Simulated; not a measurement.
Reactions of `CC[O][InH][CH3]`.

Computed with an electronic-structure code on PBE0-D4/def2-TZVP structures; ΔE is electronic, products minus reactants. CCSD(T)/CBS adds triple-zeta CCSD(T) − MP2 to the extrapolated MP2 energy (def2 sets, frozen cores). This one scheme is used for every species. Functionals use def2-TZVPP. B3LYP here is the variant with VWN-RPA as its local correlation; programs differ in this. Triplets are unrestricted, without spin–orbit coupling. def2 core potentials past Kr. For In outer-core shells are correlated without core-valence functions, which leaves a few kJ/mol of doubt a bond. Each species was taken in one conformer, which may not be the lowest.

```
                                                                                           reaction  r2SCAN-D4 (kcal/mol)  MP2/CBS(def2) (kcal/mol)  B3LYP-D4 (kcal/mol)  B2PLYP (kcal/mol)  CCSD(T)/CBS(def2) (kcal/mol)
                                                 `CC[O][InH][CH3]` + H₂S → `[CH3][InH][SH]` + `CCO`                 -15.2                     -14.7                -14.4              -14.9                         -14.1
                                          `CC[O][InH][CH3]` + `CNCO` → `CN(C)CO` + `C[O][InH][CH3]`                   7.4                       7.6                  7.2                7.4                           7.8
`CC[O][InH][CH3]` + `F[CH]([SiH3])[Al]([F])[Cl]` → `CC[O][In]([CH3])[Cl]` + `[F][AlH][CH](F)[SiH3]`                   8.0                       6.4                  6.9                6.7                           6.7
                                      `CC[O][InH][CH3]` + `C=C=COC` → `C=C=C[O][InH][CH3]` + `CCOC`                  -6.1                      -6.9                 -4.2               -4.7                          -6.0
                          `CC[O][InH][CH3]` + `C[Si](N)(O)Cl` → `CO[Si](C)(N)Cl` + `C[O][InH][CH3]`                  16.4                      18.0                 14.7               15.6                          17.0
                                        `CC[O][InH][CH3]` + `ClCCCl` → `[CH3][InH][Cl]` + `CCOCCCl`                 -20.8                     -18.4                -20.5              -20.5                         -19.2
                                              `CC[O][InH][CH3]` → `[CH2]` (triplet) + `CC[O][InH2]`                 105.9                     116.9                109.5              109.8                         112.5
                                                         `CC[O][InH][CH3]` → `[CH3][InH2]` + `CC=O`                  30.5                      35.1                 27.9               27.4                          32.5
                                                `CC[O][InH][CH3]` + PH₃ → `[CH3][InH][PH2]` + `CCO`                  -3.5                      -2.9                 -2.7               -2.9                          -2.5
                                                    `CC[O][InH][CH3]` + H₂ → `C[O][InH][CH3]` + CH₄                 -12.9                     -11.6                -13.5              -14.4                         -12.3
```

Largest T1 diagnostic: 0.016, for `CC[O][InH2]`.

Wall times of runs on species here (2 to 15 atoms): PBE0-D4/def2-TZVPP single point (26 runs), 0.05 to 8.1 s each on 2 to 4 threads, plus one NVIDIA H100 GPU for 5 of the runs; B3LYP-D4/def2-TZVPP single point (26 runs), 0.1 to 9.6 s each on 2 to 4 threads, plus one NVIDIA H100 GPU for 5 of the runs; r2SCAN-D4/def2-TZVPP single point (26 runs), 0.2 to 7.5 s each on 2 to 4 threads, plus one NVIDIA H100 GPU for 5 of the runs; PBE0-D4/def2-TZVP relaxation (26 runs), 0.15 s to 4.2 min each on 2 to 4 threads, plus one NVIDIA H100 GPU for 5 of the runs; CCSD(T)/def2-TZVPP single point (26 runs), 0.1 s to 3.7 min each on 2 to 4 threads, plus one NVIDIA H100 GPU for 7 of the runs; PBE0-D4/def2-TZVP vibrational analysis (21 runs), 0.15 s to 5.3 min each on 2 to 4 threads, plus one NVIDIA H100 GPU for 3 of the runs. They ran on various AMD EPYC, Arm Neoverse and Intel Xeon processors (where recorded). Some hosts and some GPUs were shared with other jobs. The program was a development build.
